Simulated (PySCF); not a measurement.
**Distorted geometries of [Lu(MeCOO)]2+**

[Lu(MeCOO)]2+ (singlet in the valence; each metal's 4f electrons, 14 of them, lie in its core potential, out of spins and levels). PySCF 2.14.0, RKS r2SCAN, Lu lcecp-1-SVP with ECP60, O def2-SVP, C def2-SVP, H def2-SVP; non-relativistic Hamiltonian with scalar-relativistic core potentials where named; density fitting; no spin-orbit coupling. Relaxed geometry:

```xyz
8

Lu    0.0209    0.0000   -0.4103
O     1.0837    0.0000    1.3384
O    -1.0976    0.0000    1.3099
C    -0.0192    0.0000    2.0542
C    -0.0310    0.0000    3.5045
H    -1.0525    0.0000    3.9033
H     0.5478   -0.8744    3.8638
H     0.5478    0.8744    3.8638
```

**Question.** Order these distorted geometries by energy above the relaxed one, lowest first.
A.
```xyz
8

Lu    0.0019   -0.0293   -0.4119
O     1.0904    0.0256    1.3848
O    -1.1369   -0.0042    1.2759
C    -0.0479    0.0241    1.9891
C    -0.0388   -0.0090    3.5009
H    -1.0600   -0.0149    3.9655
H     0.5666   -0.8349    3.8488
H     0.6246    0.8426    3.8743
```
B.
```xyz
8

Lu    0.0245   -0.0025   -0.4122
O     1.0025    0.0865    1.3774
O    -1.0785   -0.0038    1.3666
C    -0.0354    0.0271    2.0089
C     0.0505   -0.0908    3.4943
H    -1.0976    0.0048    3.8817
H     0.5871   -0.8863    3.8508
H     0.5468    0.8651    3.8600
```
C.
```xyz
8

Lu    0.0397    0.0252   -0.4698
O     1.0740   -0.0452    1.3545
O    -1.1221    0.0009    1.3116
C     0.0115    0.0030    2.0565
C    -0.0508    0.0474    3.5390
H    -1.0416    0.0476    3.8662
H     0.5426   -0.9171    3.8849
H     0.5466    0.8382    3.8847
```

**Answer.** A (0.25 eV), C (0.36 eV), B (1.01 eV).

**Question.** Which forces (eV/Å) act in the one that lies 1.01 eV up?

**Answer.** 
```
Lu  -0.28  0.02  0.00
O    5.87  0.49 -4.08
O   -4.41  0.08 -3.17
C   -0.25 -1.10  7.57
C   -5.18  4.69 -0.45
H    2.78 -0.68 -0.54
H    1.64 -2.67  0.95
H   -0.17 -0.83 -0.29
```
Forces carry noise of the integration grid, about 0.01 to 0.03 eV/Å.

No frequency check is given that shows the relaxed geometry to be a minimum. An lcecp potential fixes the number of 4f electrons, so in runs with it no electron can move into or out of that shell.

Run times: 4 timed runs behind this (inputs of 8 atoms) needed 5.3 to 38 s of wall time each, on 2 threads of Arm Neoverse V2. The hosts were shared with other jobs.
